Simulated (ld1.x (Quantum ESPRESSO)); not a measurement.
# Pseudopotential generation for Tl: PAW, LDA (PZ), scalar-relativistic.

ld1.x (Quantum ESPRESSO) 7.5 was run on this input:

```
&input
   title='Tl', zed=81., rel=1, dft='PZ', iswitch=3,
   config='[Xe] 4f14 5d10 6s0 6p0',
   nld=3, rlderiv=2.85, eminld=-5.0, emaxld=5.0, deld=0.02
 /
 &inputp
   pseudotype=3, lpaw=.true., tm=.true., lloc=-1, rcloc=1.40,
   nlcc=.true., new_core_ps=.true., rcore=1.50,
   which_augfun='BESSEL', rmatch_augfun=1.25,
   file_pseudopw='Tl.UPF', file_wfcaegen='ae.wfc', file_wfcncgen='nc.wfc', file_beta='beta', file_chi='chi', file_wfcusgen='us.wfc'
 /
6
6S  1  0   0.00   0.00  1.40  1.65  0.0
6S  1  0   0.00   1.30  1.40  1.65  0.0
6P  2  1   0.00   0.00  2.00  2.60  0.0
6P  2  1   0.00   2.20  2.00  2.60  0.0
5D  3  2  10.00   0.00  1.20  1.60  0.0
5D  3  2   0.00  -0.45  1.20  1.60  0.0
 &test
   configts(1)='5d10 6s0 6p0'
 /
```

Command:

```bash
ld1.x < Tl.in > Tl.out
```

Output (shortened: banner, matrices, multipoles, cross overlaps and the repeated all-electron block are left out):

```
Program LD1 v.7.5
     --------------------------- All-electron run ----------------------------

     Tl
     scalar relativistic calculation

     atomic number is 81.00
     dft =PZ   lsd =0 sic =0 latt =0  beta=0.20 tr2=1.0E-14
     Exchange-correlation= PZ
                           (   1   1   0   0   0   0   0)
     mesh =1281 r(mesh) = 100.03807 a.u. xmin = -7.00 dx = 0.01250
     1 Ry =  13.60569312 eV, c = 137.03599908

     n l     nl                  e(Ry)          e(Ha)          e(eV)
     1 0     1S 1( 2.00)     -6291.5407     -3145.7704    -85600.7723
     2 0     2S 1( 2.00)     -1122.0745      -561.0373    -15266.6016
     2 1     2P 1( 6.00)      -965.6127      -482.8064    -13137.8302
     3 0     3S 1( 2.00)      -269.4600      -134.7300     -3666.1897
     3 1     3P 1( 6.00)      -224.4427      -112.2213     -3053.6982
     4 0     4S 1( 2.00)       -61.7767       -30.8884      -840.5154
     4 1     4P 1( 6.00)       -47.0187       -23.5094      -639.7222
     3 2     3D 1(10.00)      -177.7666       -88.8833     -2418.6383
     5 0     5S 1( 2.00)       -11.8201        -5.9101      -160.8213
     5 1     5P 1( 6.00)        -7.7733        -3.8866      -105.7607
     4 2     4D 1(10.00)       -29.7294       -14.8647      -404.4886
     4 3     4F 1(14.00)       -10.5831        -5.2915      -143.9903
     5 2     5D 1(10.00)        -3.2778        -1.6389       -44.5965
     6 0     6S 1( 0.00)        -2.6066        -1.3033       -35.4644
     6 1     6P 1( 0.00)        -1.8187        -0.9094       -24.7449

     final scf error:  6.3E-15 reached in  38 iterations

     Etot =  -40465.751672 Ry,  -20232.875836 Ha, -550564.599239 eV

     Ekin =   45582.208860 Ry,   22791.104430 Ha,  620177.545616 eV
     Encl = -100782.519917 Ry,  -50391.259959 Ha,-1371216.038156 eV
     Eh   =   15467.677265 Ry,    7733.838633 Ha,  210448.470195 eV
     Exc  =    -733.117880 Ry,    -366.558940 Ha,   -9974.576894 eV

     normalization and overlap integrals

     s(1S/1S) =  1.000000  <r> =   0.0163  <r2> =    0.0004  r(max) =   0.0100
     s(2S/2S) =  1.000000  <r> =   0.0688  <r2> =    0.0056  r(max) =   0.0582
     s(2P/2P) =  1.000000  <r> =   0.0624  <r2> =    0.0048  r(max) =   0.0482
     s(3S/3S) =  1.000000  <r> =   0.1777  <r2> =    0.0361  r(max) =   0.1642
     s(3P/3P) =  1.000000  <r> =   0.1794  <r2> =    0.0373  r(max) =   0.1642
     s(4S/4S) =  1.000000  <r> =   0.3918  <r2> =    0.1733  r(max) =   0.3699
     s(4P/4P) =  1.000000  <r> =   0.4179  <r2> =    0.1984  r(max) =   0.3889
     s(3D/3D) =  1.000000  <r> =   0.1625  <r2> =    0.0309  r(max) =   0.1327
     s(5S/5S) =  1.000000  <r> =   0.8758  <r2> =    0.8600  r(max) =   0.8030
     s(5P/5P) =  1.000000  <r> =   1.0052  <r2> =    1.1407  r(max) =   0.8986
     s(4D/4D) =  1.000000  <r> =   0.4400  <r2> =    0.2236  r(max) =   0.3938
     s(4F/4F) =  1.000000  <r> =   0.4676  <r2> =    0.2629  r(max) =   0.3563
     s(5D/5D) =  1.000000  <r> =   1.3420  <r2> =    2.0842  r(max) =   1.1113
     s(6S/6S) =  1.000000  <r> =   2.1621  <r2> =    5.2152  r(max) =   1.9504
     s(6P/6P) =  1.000000  <r> =   2.6461  <r2> =    7.8252  r(max) =   2.3823

     ------------------------ End of All-electron run ------------------------

     --------------------- Generating PAW atomic setup --------------------

      Generating local potential from pseudized AE potential:
      Matching radius rcloc =   1.4000

      Local pseudo, rcloc= 1.392 Estimated cut-off energy=    12.35 Ry

      Computing core charge for nlcc:

       r > 1.50 : true rho core
      Core charge pseudized with two Bessel functions
      Integrated core pseudo-charge :  11.25
      Wfc-us  6S rcutus= 1.658  Estimated cut-off energy=    43.30 Ry
      Wfc-us  6S rcutus= 1.658  Estimated cut-off energy=    19.20 Ry
      Wfc-us  6P rcutus= 2.600  Estimated cut-off energy=    11.38 Ry
      Wfc-us  6P rcutus= 2.600  Estimated cut-off energy=    22.12 Ry
      Wfc-us  5D rcutus= 1.617  Estimated cut-off energy=    44.69 Ry
      Wfc-us  5D rcutus= 1.617  Estimated cut-off energy=    66.34 Ry

     Required augmentation: BESSEL   radius:    1.250000
     Suggested rho cutoff for augmentation:  62.61 Ry

     Estimated PAW energy = -810.509195 Ryd

     ------------------- End of pseudopotential generation -------------------

     Computing logarithmic derivative in   2.85571

       Warning: n=1, l=0 expected 0 nodes, found 1
       Setting wfc to zero for this iteration
       (This warning will only be printed once per wavefunction)

       Zero norm: self consistency problem; state:  2 (l=  0, j=0.0)
     Computing logarithmic derivative in   2.85571
     Computing the partial wave expansion
     R is outside the sphere for l=    0 j= 0.00
     R is outside the sphere for l=    0 j= 0.00
     R is outside the sphere for l=    1 j= 0.00
     R is outside the sphere for l=    1 j= 0.00
     R is outside the sphere for l=    2 j= 0.00
     R is outside the sphere for l=    2 j= 0.00

     ---------------------- Testing the pseudopotential ----------------------

     Tl
     scalar relativistic calculation

     atomic number is 81.00   valence charge is 13.00
     dft = SLA  PZ   NOGX NOGC   lsd =0 sic =0 latt =0  beta=0.20 tr2=1.0E-14
     mesh =1281 r(mesh) = 100.03807 xmin = -7.00 dx = 0.01250

     n l     nl             e AE (Ry)        e PS (Ry)    De AE-PS (Ry)
     3 2     5D   1(10.00)       -3.27778       -3.27780        0.00002
     1 0     6S   1( 0.00)       -2.60658       -2.60658        0.00000
     2 1     6P   1( 0.00)       -1.81872       -1.81872        0.00000

     eps = 7.6E-17  iter =  4

     Etot =  -40465.751672 Ry,  -20232.875836 Ha, -550564.599239 eV
     Etotps =  -810.509263 Ry,    -405.254631 Ha,  -11027.540301 eV

     Ekin =     220.456667 Ry,     110.228333 Ha,    2999.465758 eV
     Encl =    -365.150727 Ry,    -182.575363 Ha,   -4968.128734 eV
     Ehrt =      67.302641 Ry,      33.651321 Ha,     915.699082 eV
     Ecxc =    -733.117844 Ry,    -366.558922 Ha,   -9974.576407 eV
     (Ecc =     -19.518127 Ry,      -9.759063 Ha,    -265.557640 eV)

     ---------------------- End of pseudopotential test ----------------------
```

Note: ghost state, extra bound levels that the all-electron valence spectrum of the same l lacks: p at -53.0 eV (s not tested). A true bound ghost makes a file unfit for plane-wave use. Its overlap operator is not positive definite in a basis up to 400 Ry (lowest eigenvalue s -0.02), so the file is unfit for use: the generalised eigenproblem breaks down once the basis is large enough, and its test numbers describe a broken file.

Generation and configuration tests took about 3.8 s on one core of a shared server CPU.
